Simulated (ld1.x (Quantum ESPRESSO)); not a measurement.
## Building the RRKJ potential for Al (LDA (PZ), non-relativistic).

Input for ld1.x (Quantum ESPRESSO) 7.5:

```
&input
   title='Al', zed=13., rel=0, dft='PZ', iswitch=3,
   config='[Ne] 3s1 3p0 3d-2',
   nld=3, rlderiv=1.90, eminld=-4.0, emaxld=5.0, deld=0.02
 /
 &inputp
   pseudotype=2, tm=.false., lloc=2,
   nlcc=.true., new_core_ps=.true., rcore=1.15,
   file_pseudopw='Al.UPF', file_wfcaegen='ae.wfc', file_wfcncgen='nc.wfc', file_beta='beta', file_chi='chi'
 /
3
3S  1  0   1.00   0.00  1.75  1.75  0.0
3P  2  1   0.00   0.00  1.50  1.50  0.0
3D  3  2  -2.00  -0.05  1.50  1.50  0.0
 &test
   configts(1)='3s1 3p0'
 /
```

Command:

```bash
ld1.x < Al.in > Al.out
```

The program printed (shortened: banner, matrices, multipoles, cross overlaps and the repeated all-electron block are left out):

```
Program LD1 v.7.5
     --------------------------- All-electron run ----------------------------

     Al

     atomic number is 13.00
     dft =PZ   lsd =0 sic =0 latt =0  beta=0.20 tr2=1.0E-14
     Exchange-correlation= PZ
                           (   1   1   0   0   0   0   0)
     mesh =1135 r(mesh) = 100.48924 a.u. xmin = -7.00 dx = 0.01250
     1 Ry =  13.60569312 eV

     n l     nl                  e(Ry)          e(Ha)          e(eV)
     1 0     1S 1( 2.00)      -111.8679       -55.9339     -1522.0399
     2 0     2S 1( 2.00)        -9.3843        -4.6922      -127.6803
     2 1     2P 1( 6.00)        -6.6436        -3.3218       -90.3905
     3 0     3S 1( 1.00)        -1.7560        -0.8780       -23.8918
     3 1     3P 1( 0.00)        -1.2787        -0.6393       -17.3970

     final scf error:  3.0E-15 reached in  28 iterations

     Etot =    -480.765908 Ry,    -240.382954 Ha,   -6541.153407 eV

     Ekin =     479.557248 Ry,     239.778624 Ha,    6524.708755 eV
     Encl =   -1133.930940 Ry,    -566.965470 Ha,  -15427.916387 eV
     Eh   =     207.557914 Ry,     103.778957 Ha,    2823.969279 eV
     Exc  =     -33.950130 Ry,     -16.975065 Ha,    -461.915054 eV

     normalization and overlap integrals

     s(1S/1S) =  1.000000  <r> =   0.1210  <r2> =    0.0197  r(max) =   0.0789
     s(2S/2S) =  1.000000  <r> =   0.6294  <r2> =    0.4749  r(max) =   0.5016
     s(2P/2P) =  1.000000  <r> =   0.6020  <r2> =    0.4602  r(max) =   0.4264
     s(3S/3S) =  1.000000  <r> =   2.1998  <r2> =    5.5424  r(max) =   1.9109
     s(3P/3P) =  1.000000  <r> =   2.5352  <r2> =    7.4225  r(max) =   2.1925

     ------------------------ End of All-electron run ------------------------

     --------------------- Generating NC pseudopotential ---------------------

      Generating local pot.: lloc=2, matching radius rcloc =   1.5000

      Computing core charge for nlcc:

       r > 1.16 : true rho core
      Core charge pseudized with two Bessel functions
      Integrated core pseudo-charge :   4.95

      Wfc   3S  rcut= 1.751  Estimated cut-off energy=       39.81 Ry
      This function has    0 nodes for 0 < r <    1.751

      Wfc   3P  rcut= 1.507  Estimated cut-off energy=       74.09 Ry
      This function has    0 nodes for 0 < r <    1.507

     ------------------- End of pseudopotential generation -------------------

     Computing logarithmic derivative in   1.89899
     Computing logarithmic derivative in   1.89899
     Computing the partial wave expansion
     R is outside the sphere for l=    0 j= 0.00
     R is outside the sphere for l=    1 j= 0.00
       no projector for channel:   2

     ---------------------- Testing the pseudopotential ----------------------

     Al

     atomic number is 13.00   valence charge is  3.00
     dft =PZ   lsd =0 sic =0 latt =0  beta=0.20 tr2=1.0E-14
     mesh =1135 r(mesh) = 100.48924 xmin = -7.00 dx = 0.01250

     n l     nl             e AE (Ry)        e PS (Ry)    De AE-PS (Ry)
     1 0     3S   1( 1.00)       -1.75601       -1.75601        0.00000
     2 1     3P   1( 0.00)       -1.27866       -1.27866        0.00000

     eps = 2.4E-27  iter =  1

     Etot =    -480.765908 Ry,    -240.382954 Ha,   -6541.153407 eV
     Etotps =   -10.003092 Ry,      -5.001546 Ha,    -136.098995 eV

     Ekin =       0.552776 Ry,       0.276388 Ha,       7.520898 eV
     Encl =      -3.126434 Ry,      -1.563217 Ha,     -42.537298 eV
     Ehrt =       0.406988 Ry,       0.203494 Ha,       5.537356 eV
     Ecxc =      -8.406429 Ry,      -4.203214 Ha,    -114.375289 eV
     (Ecc =      -7.916569 Ry,      -3.958285 Ha,    -107.710410 eV)
     Epseu=       0.570007 Ry,       0.285003 Ha,       7.755337 eV

     ---------------------- End of pseudopotential test ----------------------
```

Note: ghost state, extra bound levels that the all-electron valence spectrum of the same l lacks: s at -12.3 eV. A true bound ghost makes a file unfit for plane-wave use.

Generation and configuration tests took about 1.6 s on one core of a shared server CPU.

Transferability test of the new file with ld1.x, input:

```
&input
   title='Al', zed=13., rel=0, dft='PZ', iswitch=2,
   config='[Ne] 3s1 3p0 3d-2'
 /
 &test
   file_pseudo='Al.UPF', nconf=10,
   configts(1)='3s1 3p0',
   configts(2)='3s2 3p1',
   configts(3)='3s2 3p0',
   configts(4)='3s2 3p0.5',
   configts(5)='3s0 3p3',
   configts(6)='3s2 3p1.3',
   configts(7)='3s1 3p1',
   configts(8)='3s1 3p2',
   configts(9)='3s1 3p0', lsdts(9)=1,
   configts(10)='3s2 3p1', lsdts(10)=1
 /
```

```bash
ld1.x < Al.test.in > Al.test.out
```

Pseudopotential blocks of its output, shortened (energy terms left out; the distinct warnings before each block abridged to one line each):

```
     ---------------------- Testing the pseudopotential ----------------------

     n l     nl             e AE (Ry)        e PS (Ry)    De AE-PS (Ry)
     1 0     3S   1( 1.00)       -1.75601       -1.75601       -0.00000
     2 1     3P   1( 0.00)       -1.27866       -1.27866       -0.00000

     eps = 1.8E-17  iter =  7

     Etot =    -480.765908 Ry,    -240.382954 Ha,   -6541.153407 eV
     Etotps =   -10.003092 Ry,      -5.001546 Ha,    -136.098995 eV

     ---------------------- End of pseudopotential test ----------------------

          BEWARE! Errors in PS-KS equations
     Warning: n=1, l=0 expected 0 nodes, found 1
     Warning: n=2, l=1 expected 0 nodes, found 1
     ---------------------- Testing the pseudopotential ----------------------

     n l     nl             e AE (Ry)        e PS (Ry)    De AE-PS (Ry)
     1 0     3S   1( 2.00)       -0.57419       -0.57419        0.00000
     2 1     3P   1( 1.00)       -0.20554       -0.26827        0.06273  !

     eps = 1.7E-28  iter =  6

     Etot =    -482.618011 Ry,    -241.309006 Ha,   -6566.352557 eV
     Etotps =    -9.333213 Ry,      -4.666607 Ha,    -126.984836 eV
     dEtot_ae =      -1.852103 Ry
     dEtot_ps =       0.669878 Ry,   Delta E=      -2.521982 Ry

     ---------------------- End of pseudopotential test ----------------------

          BEWARE! Errors in PS-KS equations
     ---------------------- Testing the pseudopotential ----------------------

     n l     nl             e AE (Ry)        e PS (Ry)    De AE-PS (Ry)
     1 0     3S   1( 2.00)       -1.09490       -1.09490        0.00000
     2 1     3P   1( 0.00)       -0.67385       -0.67385        0.00000

     eps = 1.2E-29  iter =  3

     Etot =    -482.187564 Ry,    -241.093782 Ha,   -6560.496029 eV
     Etotps =   -10.106368 Ry,      -5.053184 Ha,    -137.504144 eV
     dEtot_ae =      -1.421657 Ry
     dEtot_ps =      -0.103277 Ry,   Delta E=      -1.318380 Ry

     ---------------------- End of pseudopotential test ----------------------

          BEWARE! Errors in PS-KS equations
     ---------------------- Testing the pseudopotential ----------------------

     n l     nl             e AE (Ry)        e PS (Ry)    De AE-PS (Ry)
     1 0     3S   1( 2.00)       -0.82019       -0.82019        0.00000
     2 1     3P   1( 0.50)       -0.42585       -0.55446        0.12861  !

     eps = 3.0E-28  iter =  6

     Etot =    -482.461497 Ry,    -241.230749 Ha,   -6564.223077 eV
     Etotps =    -9.834175 Ry,      -4.917087 Ha,    -133.800761 eV
     dEtot_ae =      -1.695589 Ry
     dEtot_ps =       0.168917 Ry,   Delta E=      -1.864507 Ry

     ---------------------- End of pseudopotential test ----------------------

          ---------------------- Testing the pseudopotential ----------------------

     n l     nl             e AE (Ry)        e PS (Ry)    De AE-PS (Ry)
     1 0     3S   1( 0.00)       -0.68674       -0.68674        0.00000
     2 1     3P   1( 3.00)       -0.28995       -0.29097        0.00102

     eps = 2.2E-15  iter = 12

     Etot =    -481.851027 Ry,    -240.925513 Ha,   -6555.917200 eV
     Etotps =   -11.089780 Ry,      -5.544890 Ha,    -150.884145 eV
     dEtot_ae =      -1.085119 Ry
     dEtot_ps =      -1.086688 Ry,   Delta E=       0.001570 Ry

     ---------------------- End of pseudopotential test ----------------------

          BEWARE! Errors in PS-KS equations
     ---------------------- Testing the pseudopotential ----------------------

     n l     nl             e AE (Ry)        e PS (Ry)    De AE-PS (Ry)
     1 0     3S   1( 2.00)       -0.44527       -0.44527        0.00000
     2 1     3P   1( 1.30)       -0.09101       -0.11938        0.02837  !

     eps = 4.5E-25  iter =  6

     Etot =    -482.662100 Ry,    -241.331050 Ha,   -6566.952418 eV
     Etotps =    -8.962298 Ry,      -4.481149 Ha,    -121.938279 eV
     dEtot_ae =      -1.896192 Ry
     dEtot_ps =       1.040793 Ry,   Delta E=      -2.936986 Ry

     ---------------------- End of pseudopotential test ----------------------

          BEWARE! Errors in PS-KS equations
     ---------------------- Testing the pseudopotential ----------------------

     n l     nl             e AE (Ry)        e PS (Ry)    De AE-PS (Ry)
     1 0     3S   1( 1.00)       -1.15298       -1.94853        0.79555  !
     2 1     3P   1( 1.00)       -0.72417       -1.32520        0.60103  !

     eps = 7.5E-15  iter = 26

     Etot =    -481.762717 Ry,    -240.881358 Ha,   -6554.715681 eV
     Etotps =   -11.473645 Ry,      -5.736822 Ha,    -156.106888 eV
     dEtot_ae =      -0.996809 Ry
     dEtot_ps =      -1.470553 Ry,   Delta E=       0.473744 Ry

     ---------------------- End of pseudopotential test ----------------------

          BEWARE! Errors in PS-KS equations
     ---------------------- Testing the pseudopotential ----------------------

     n l     nl             e AE (Ry)        e PS (Ry)    De AE-PS (Ry)
     1 0     3S   1( 1.00)       -0.63480       -1.07282        0.43801  !
     2 1     3P   1( 2.00)       -0.25092       -0.76937        0.51845  !

     eps = 1.5E-15  iter = 30

     Etot =    -482.241535 Ry,    -241.120767 Ha,   -6561.230331 eV
     Etotps =   -11.640446 Ry,      -5.820223 Ha,    -158.376331 eV
     dEtot_ae =      -1.475627 Ry
     dEtot_ps =      -1.637354 Ry,   Delta E=       0.161727 Ry

     ---------------------- End of pseudopotential test ----------------------

          Warning: convergence not achieved
     ---------------------- Testing the pseudopotential ----------------------

     n l     nl             e AE (Ry)        e PS (Ry)    De AE-PS (Ry)
     1 0     3S   1( 1.00)       -1.80309       -1.82739        0.02430  !
     2 1     3P   1( 0.00)       -1.32057       -1.34181        0.02124  !
     1 0     3S   2( 0.00)       -1.65069       -1.68135        0.03066  !
     2 1     3P   2( 0.00)       -1.17885       -1.20655        0.02770  !

     eps = 1.6E-03  iter =201

     Etot =    -480.797269 Ry,    -240.398634 Ha,   -6541.580090 eV
     Etotps =   -10.059319 Ry,      -5.029659 Ha,    -136.864002 eV
     dEtot_ae =      -0.031361 Ry
     dEtot_ps =      -0.056227 Ry,   Delta E=       0.024866 Ry

     ---------------------- End of pseudopotential test ----------------------

          BEWARE! Errors in PS-KS equations
     ---------------------- Testing the pseudopotential ----------------------

     n l     nl             e AE (Ry)        e PS (Ry)    De AE-PS (Ry)
     1 0     3S   1( 1.00)       -0.59118       -0.59118        0.00000
     2 1     3P   1( 1.00)       -0.22116       -0.28868        0.06752  !
     1 0     3S   2( 1.00)       -0.54707       -0.54707        0.00000
     2 1     3P   2( 0.00)       -0.18067       -0.18067        0.00000

     eps = 1.5E-28  iter =  6

     Etot =    -482.627988 Ry,    -241.313994 Ha,   -6566.488304 eV
     Etotps =    -9.343507 Ry,      -4.671754 Ha,    -127.124890 eV
     dEtot_ae =      -1.862081 Ry
     dEtot_ps =       0.659585 Ry,   Delta E=      -2.521665 Ry

     ---------------------- End of pseudopotential test ----------------------
```
